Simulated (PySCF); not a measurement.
## Computed structure and properties of [Er(OCH3)2]+

System: [Er(OCH3)2]+ (singlet in the valence; each metal's 4f electrons, 11 of them, lie in its core potential, out of spins and levels); start: displaced along the imaginary mode (C2). Method: PySCF 2.14.0, RKS PBE0, Er lcecp-1-SVP with ECP57, O def2-SVP, C def2-SVP, H def2-SVP; non-relativistic Hamiltonian with scalar-relativistic core potentials where named; density fitting; no spin-orbit coupling.

Input of the relaxation:

```python
mol = gto.M(atom='''
Er    -0.00000    -0.00000    -0.43188
O      1.60784    -0.00731     0.64319
C      2.59186    -0.00850     1.64561
H      3.59414     0.23371     1.18975
H      2.34381     0.76189     2.43146
H      2.64275    -1.02602     2.13001
O     -1.60784     0.00731     0.64319
C     -2.59186     0.00850     1.64561
H     -3.59414    -0.23371     1.18975
H     -2.34381    -0.76189     2.43146
H     -2.64275     1.02602     2.13001''',
    basis={'Er': 'lcecp-1-SVP', 'O': 'def2-SVP', 'C': 'def2-SVP', 'H': 'def2-SVP'},
    ecp={'Er': 'lcecp-1-SVP'},
    charge=1, spin=0)
mf = dft.RKS(mol, xc='PBE0')
mf.grids.atom_grid = (50, 194)  # f atoms: unpruned, at least (60, 302)
mf = mf.density_fit()  # fitting sets: Er AutoAux, O def2-universal-JKFIT, C def2-universal-JKFIT, H def2-universal-JKFIT
mf.conv_tol = 1e-08; mf.max_cycle = 55
mf.kernel(dm0)  # dm0: converged density of the start geometry
# quasi-Newton relaxation in Cartesian coordinates to a largest gradient under 0.00045 Eh/bohr, steps kept in the point group
```

Run from Python with OMP_NUM_THREADS=2; the lines above give its settings. Where DIIS fails, smearing, a level shift and second-order steps follow.
It took 19 s on 2 threads of Arm Neoverse V1 (shared host), from the converged density of the start.

Course of the relaxation:

```json
{"step": "0", "energy above end (eV)": "0.0725", "largest force component within the symmetry (eV/Å)": "0.795"}
{"step": "1", "energy above end (eV)": "0.0009", "largest force component within the symmetry (eV/Å)": "0.050"}
{"step": "2", "energy above end (eV)": "0.0000", "largest force component within the symmetry (eV/Å)": "0.031"}
{"step": "3", "energy above end (eV)": "0.0000", "largest force component within the symmetry (eV/Å)": "0.004"}
```

Relaxed geometry (C2):

```xyz
11

Er    0.0000    0.0000   -0.4320
O     1.6077   -0.0078    0.6434
C     2.5917   -0.0092    1.6455
H     3.5741    0.2301    1.2100
H     2.3562    0.7381    2.4193
H     2.6507   -1.0002    2.1219
O    -1.6077    0.0078    0.6434
C    -2.5917    0.0092    1.6455
H    -3.5741   -0.2301    1.2100
H    -2.3562   -0.7381    2.4193
H    -2.6507    1.0002    2.1219
```

```tsv
contact	Å
Er1–O2 (OCH3)	1.934
Er1–O7 (OCH3)	1.934
```

On the finer grid (75, 302):

* HOMO: -12.12 eV
* LUMO: -6.92 eV
* Dipole about the centre of mass: 2.96 D
* Set of Mulliken populations of Er1 outside the core potential: s 2.13, p 6.17, d 1.23, f 0.07
* D3(BJ) dispersion energy (not in the energies): -0.152 eV

```json
{"atom": "Er1", "Mulliken (e)": "1.40", "Löwdin (e)": "1.11", "spin (e)": "0.00"}
{"atom": "O2", "Mulliken (e)": "-0.53", "Löwdin (e)": "-0.25", "spin (e)": "0.00"}
{"atom": "C3", "Mulliken (e)": "0.12", "Löwdin (e)": "0.08", "spin (e)": "0.00"}
{"atom": "H4", "Mulliken (e)": "0.07", "Löwdin (e)": "0.04", "spin (e)": "0.00"}
{"atom": "H5", "Mulliken (e)": "0.07", "Löwdin (e)": "0.04", "spin (e)": "0.00"}
{"atom": "H6", "Mulliken (e)": "0.07", "Löwdin (e)": "0.04", "spin (e)": "0.00"}
{"atom": "O7", "Mulliken (e)": "-0.53", "Löwdin (e)": "-0.25", "spin (e)": "0.00"}
{"atom": "C8", "Mulliken (e)": "0.12", "Löwdin (e)": "0.08", "spin (e)": "0.00"}
{"atom": "H9", "Mulliken (e)": "0.07", "Löwdin (e)": "0.04", "spin (e)": "0.00"}
{"atom": "H10", "Mulliken (e)": "0.07", "Löwdin (e)": "0.04", "spin (e)": "0.00"}
{"atom": "H11", "Mulliken (e)": "0.07", "Löwdin (e)": "0.04", "spin (e)": "0.00"}
```

The 4f levels lie in the core potential and are missing. Their spin isn't counted.

On the grid (50, 194), as all that follows. Harmonic modes: 2 unstable but soft, so probably a saddle point, though modes this soft are near the noise (counted below −25 cm⁻¹); lowest -38 cm⁻¹ (negative: unstable), highest 3156 cm⁻¹, zero-point energy 2.264 eV.

Taking off one OCH3 (charge -1, singlet; the rest: singlet) in vacuum, both parts rigid, costs 16.58 eV; the small basis without counterpoise inflates it. Most of it is the attraction of opposite charges; other ways to part are cheaper, and one spin state was tried for the rest.

Rigid scan of OCH3 along the line from its metal:

```
distance to O2 (Å)  energy (eV)
              1.63        1.997
              1.73        0.758
              1.83        0.163
              1.93        0.000
              2.03        0.121
              2.13        0.420
              2.33        1.290
              2.63        2.752
              3.03        4.363
              3.53        5.490
```

One start shape was tried, so this needn't be the lowest isomer.

An lcecp potential fixes the number of 4f electrons, so in runs with it no electron can move into or out of that shell.
